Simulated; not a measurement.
Start from `CCB(C)S` and change one element to get `CCB(C)O`.

PBE0-D4/def2-TZVP geometries, multiplicity 1. Each molecule was computed in one conformer, which needn't be the lowest.

| property | `CCB(C)S` |
| --- | --- |
| LUMO energy (ωB97M-V/def2-TZVPP) / eV | 1.69 |
| LUMO energy (PBE0/def2-TZVPP) / eV | -0.32 |
| HOMO–LUMO gap (ωB97M-V/def2-TZVPP) / eV | 11.73 |
| HOMO–LUMO gap (PBE0/def2-TZVPP) / eV | 7.51 |
| HOMO–LUMO gap (PBE/def2-TZVPP) / eV | 5.38 |
| HOMO energy (PBE/def2-TZVPP) / eV | -6.66 |

(1) What does the change do to each property? (Estimate.)

Answers

(1) The program gave:
```json
{"property": "LUMO energy (ωB97M-V/def2-TZVPP) / eV", "`CCB(C)O`": "1.99", "shift": "0.30"}
{"property": "LUMO energy (PBE0/def2-TZVPP) / eV", "`CCB(C)O`": "0.70", "shift": "1.02"}
{"property": "HOMO–LUMO gap (ωB97M-V/def2-TZVPP) / eV", "`CCB(C)O`": "12.44", "shift": "0.71"}
{"property": "HOMO–LUMO gap (PBE0/def2-TZVPP) / eV", "`CCB(C)O`": "8.83", "shift": "1.32"}
{"property": "HOMO–LUMO gap (PBE/def2-TZVPP) / eV", "`CCB(C)O`": "6.40", "shift": "1.02"}
{"property": "HOMO energy (PBE/def2-TZVPP) / eV", "`CCB(C)O`": "-6.71", "shift": "-0.05"}
```

With PBE0 the HOMO falls by 0.30 eV and the LUMO rises by 1.02 eV, so the gap widens by about 1.32 eV. PBE moves the HOMO by -0.05 eV and ωB97M-V by -0.41 eV.

Positive LUMOs are unbound, so they and the gaps depend on the basis.

Wall times of runs on species here (14 atoms): PBE0-D4/def2-TZVPP single point (2 runs), 3 to 4.1 s each; B97M-V/def2-TZVPP single point (2 runs), 9.5 to 12 s each; PBE0-D4/def2-TZVP relaxation (2 runs), 29 to 35 s each; PBE0-D4/def2-TZVP vibrational analysis (2 runs), 3.1 to 4.1 min each. They ran on 4 threads of Arm Neoverse V1 or Arm Neoverse V2. The hosts were shared, and the program was a development build.
